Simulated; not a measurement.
Reactions of C₂H₁₀SiSn, SMILES `C[CH]([SiH3])[SnH3]`.

Calculated with an electronic-structure code (gas phase, PBE0-D4/def2-TZVP geometries, no zero-point term in ΔE). CCSD(T)/CBS is the MP2 limit (def2-TZVPP, def2-QZVPP) plus CCSD(T) − MP2 in def2-TZVPP, frozen cores. This one scheme is used for every species. DFT in def2-TZVPP. def2 core potentials past Kr. For I, Sn outer-core shells are correlated without core-valence functions, which leaves a few kJ/mol of doubt a bond. Each species was taken in one conformer, which may not be the lowest.

| reaction | CCSD(T)/CBS(def2) (kcal/mol) |
| --- | --- |
| `C[CH]([SiH3])[SnH3]` + `CB(C)N` → `CB(C)N[SiH3]` + `C[CH2][SnH3]` | ? |
| `C[CH]([SiH3])[SnH3]` + `C[O][AlH][SH]` → `C[O][AlH][S][SiH3]` + `C[CH2][SnH3]` | -14.0 |
| `C[CH]([SiH3])[SnH3]` + HI → `[SnH3][I]` + `CC[SiH3]` | -30.6 |
| `C[CH]([SiH3])[SnH3]` + H–F → `CC(F)[SiH3]` + `[SnH4]` | 21.2 |
| `C[CH]([SiH3])[SnH3]` + `N[SiH2]BF` → `N[SiH]([SiH3])BF` + `C[CH2][SnH3]` | -0.2 |
| `C[CH]([SiH3])[SnH3]` + H₂ → `CC[SiH3]` + `[SnH4]` | -6.6 |
| `C[CH]([SiH3])[SnH3]` + HCl → `C[CH](Cl)[SnH3]` + SiH₄ | ? |
| `C[CH]([SiH3])[SnH3]` + `FCCF` → `FC[CH](F)[SnH3]` + `CC[SiH3]` | 5.2 |
| `C[CH]([SiH3])[SnH3]` + `C=[CH][AlH2]` → `C=[C]([AlH2])[SnH3]` + `CC[SiH3]` | -0.5 |
| `C[CH]([SiH3])[SnH3]` → `C[CH2][SnH3]` + `[SiH2]` | ? |

**Question.** Fill in the missing values. (Estimate.)

**Answer.** The program gave: `C[CH]([SiH3])[SnH3]` + `CB(C)N` → `CB(C)N[SiH3]` + `C[CH2][SnH3]`: -8.9 kcal/mol; `C[CH]([SiH3])[SnH3]` + HCl → `C[CH](Cl)[SnH3]` + SiH₄: +14.5 kcal/mol; `C[CH]([SiH3])[SnH3]` → `C[CH2][SnH3]` + `[SiH2]`: +57.0 kcal/mol.

Largest T1 diagnostic: 0.014, for `[SiH2]`.

Wall times of runs on species here (2 to 15 atoms): CCSD(T)/def2-QZVPP single point (7 runs), 0.15 to 12 s each on 2 threads, plus one NVIDIA H100 GPU for one of the runs; PBE0-D4/def2-TZVP vibrational analysis (17 runs), 0.15 s to 4.8 min each on 2 to 4 threads. They ran on various AMD EPYC and Arm Neoverse processors (where recorded). Some hosts and some GPUs were shared with other jobs. The program was a development build.
